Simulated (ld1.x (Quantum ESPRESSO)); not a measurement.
**Ru: TM pseudisation with PBEsol, fully relativistic reference atom.**

```json
{
 "Element": "ruthenium (Ru)",
 "Generator": "ld1.x (Quantum ESPRESSO) 7.5",
 "Type": "norm-conserving Troullier–Martins (Kleinman–Bylander form)",
 "Functional": "PBEsol",
 "Relativity": "fully relativistic",
 "Frozen core": "[Ar] 3d10 4s2",
 "Valence charge": "14",
 "Reference configuration": "4p6 4d7 5s1 5p0",
 "Partial waves": "5s (bound): rc 2.50 bohr; 4p (bound): rc 1.75 bohr; 4d (bound): rc 2.20 bohr",
 "Local potential": "all-electron potential smoothed inside 2.40 bohr (lloc = -2)",
 "Core correction": "Bessel-smoothed model core, default radius (core density twice the valence density)"
}
```

Open shells are filled in proportion to 2j + 1 (rel_dist='average').

All-electron outer shells of the reference configuration (PBEsol, scalar-relativistic, ld1.x):

```tsv
shell	level (eV)	outermost node (bohr)	outermost maximum (bohr)
3d	-273.13	–	0.30
4s	-76.31	0.48	0.92
4p	-46.38	0.49	0.98
4d	-5.22	0.48	1.21
5s	-4.27	1.24	2.73
5p	-0.87	1.41	3.87
```

Results:

```
Cutoffs needed           : 45 Ry and 60 Ry (the cutoffs (Ry, on a coarse ladder) from which the occupation-weighted sum of valence levels, in a spherical-Bessel basis at the reference potential, stays within 10 and 1 mRy of its value at 400 Ry)
Ghost test               : no extra level below or beside the all-electron valence levels (s, p1/2, p3/2, d3/2, d5/2, f tested) (spherical-Bessel basis up to 400 Ry, 20 bohr box)
Largest excitation error : -220 meV (all-electron minus pseudo) for 4p6 4d4 5s0 5p0, out of 7 test configurations
```

Generation and tests took about 1.6 s on one core of a shared server CPU.
